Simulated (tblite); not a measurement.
Parent: `[CH:1]#[C:2][SiH2:3][SiH:4]1[CH2:5][CH2:6][CH2:7]1` with C2–Si3–Si4–C5 -43°, Si3–Si4–C5–C6 125°, Si4–C5–C6–C7 -11°, C5–C6–C7–Si4 11°, Si3–Si4–C7–C6 -124°, C5H10Si2.

The geometries are computed with GFN2-xTB (gas phase). One conformer each, not checked by frequencies here.

| coordinate of the parent | value |
| --- | --- |
| C1≡C2 | 1.203 Å |
| C2–Si3 | 1.851 Å |
| Si3–Si4 | 2.311 Å |
| Si4–C5 | 1.919 Å |
| C5–C6 | 1.539 Å |
| C6–C7 | 1.539 Å |
| Si4–C7 | 1.920 Å |
| C1–C2–Si3 | 177.7° |
| C2–Si3–Si4 | 110.4° |
| Si3–Si4–C5 | 118.9° |
| Si3–Si4–C7 | 119.3° |
| C5–Si4–C7 | 76.0° |
| Si4–C5–C6 | 91.0° |
| C5–C6–C7 | 100.3° |
| Si4–C7–C6 | 91.0° |

Q: How does the shared frame change in `[CH:1]#[C:2][SiH2:3][Si@H:4]1[CH2:5][C@H:6]([OH:7])[CH2:8]1` with C2–Si3–Si4–C5 -40°, C5–C6–O7–H 62°, Si3–Si4–C5–C6 98°, Si4–C5–C6–O7 135°, C5–C6–C8–Si4 -16°, Si3–Si4–C8–C6 -98°, C5H10OSi2? Atoms pair as C1 = C1, C2 = C2, Si3 = Si3, Si4 = Si4, C5 = C5, C6 = C6, C7 = C8 (parent first).

A: 
```json
{"parent": "C1≡C2", "relative": "C1≡C2", "value in the relative": "1.203 Å", "change": "0.000"}
{"parent": "C2–Si3", "relative": "C2–Si3", "value in the relative": "1.852 Å", "change": "+0.001"}
{"parent": "Si3–Si4", "relative": "Si3–Si4", "value in the relative": "2.315 Å", "change": "+0.004"}
{"parent": "Si4–C5", "relative": "Si4–C5", "value in the relative": "1.917 Å", "change": "-0.002"}
{"parent": "C5–C6", "relative": "C5–C6", "value in the relative": "1.543 Å", "change": "+0.004"}
{"parent": "C6–C7", "relative": "C6–C8", "value in the relative": "1.535 Å", "change": "-0.004"}
{"parent": "Si4–C7", "relative": "Si4–C8", "value in the relative": "1.916 Å", "change": "-0.004"}
{"parent": "C1–C2–Si3", "relative": "C1–C2–Si3", "value in the relative": "176.5°", "change": "-1.2"}
{"parent": "C2–Si3–Si4", "relative": "C2–Si3–Si4", "value in the relative": "108.1°", "change": "-2.3"}
{"parent": "Si3–Si4–C5", "relative": "Si3–Si4–C5", "value in the relative": "114.0°", "change": "-4.9"}
{"parent": "Si3–Si4–C7", "relative": "Si3–Si4–C8", "value in the relative": "114.5°", "change": "-4.8"}
{"parent": "C5–Si4–C7", "relative": "C5–Si4–C8", "value in the relative": "75.9°", "change": "-0.1"}
{"parent": "Si4–C5–C6", "relative": "Si4–C5–C6", "value in the relative": "90.2°", "change": "-0.8"}
{"parent": "C5–C6–C7", "relative": "C5–C6–C8", "value in the relative": "100.0°", "change": "-0.3"}
{"parent": "Si4–C7–C6", "relative": "Si4–C8–C6", "value in the relative": "90.5°", "change": "-0.5"}
```

Of the parent's bonds, Si3–Si4, C5–C6, C6–C7 and Si4–C7 change most and about equally (-0.004 to +0.004 Å). Bonds of the relative outside the shared frame: C6–O7 1.408 Å.

Q: How does the shared frame change in `[CH:1]#[C:2][SiH2:3][Si@H:4]1[CH2:5][C@H:6]([CH2:7][OH:8])[CH2:9]1` with C2–Si3–Si4–C5 70°, C5–C6–C7–O8 178°, C6–C7–O8–H 52°, Si3–Si4–C5–C6 100°, Si4–C5–C6–C7 136°, C5–C6–C9–Si4 -14°, Si3–Si4–C9–C6 -102°, C6H12OSi2? Atoms pair as C1 = C1, C2 = C2, Si3 = Si3, Si4 = Si4, C5 = C5, C6 = C6, C7 = C9 (parent first).

A: 
```tsv
parent	relative	value in the relative	change
C1≡C2	C1≡C2	1.203 Å	0.000
C2–Si3	C2–Si3	1.850 Å	-0.001
Si3–Si4	Si3–Si4	2.314 Å	+0.003
Si4–C5	Si4–C5	1.918 Å	-0.001
C5–C6	C5–C6	1.540 Å	+0.001
C6–C7	C6–C9	1.543 Å	+0.004
Si4–C7	Si4–C9	1.921 Å	+0.001
C1–C2–Si3	C1–C2–Si3	179.9°	+2.2
C2–Si3–Si4	C2–Si3–Si4	109.8°	-0.6
Si3–Si4–C5	Si3–Si4–C5	117.2°	-1.7
Si3–Si4–C7	Si3–Si4–C9	115.5°	-3.8
C5–Si4–C7	C5–Si4–C9	75.9°	-0.1
Si4–C5–C6	Si4–C5–C6	90.8°	-0.2
C5–C6–C7	C5–C6–C9	99.9°	-0.4
Si4–C7–C6	Si4–C9–C6	90.6°	-0.4
```

Of the parent's bonds, Si3–Si4 and C6–C7 change most and about equally (+0.003 to +0.004 Å). Bonds of the relative outside the shared frame: C6–C7 1.524, C7–O8 1.409 Å.

Timing: 3 timed runs behind this (GFN2-xTB geometry optimisation; inputs of 17 to 21 atoms) needed 0.86 to 2.3 s of wall time each, on one thread of Arm Neoverse N1 or Intel Xeon at 2.5 GHz. The hosts were shared with other jobs, which can slow a run.
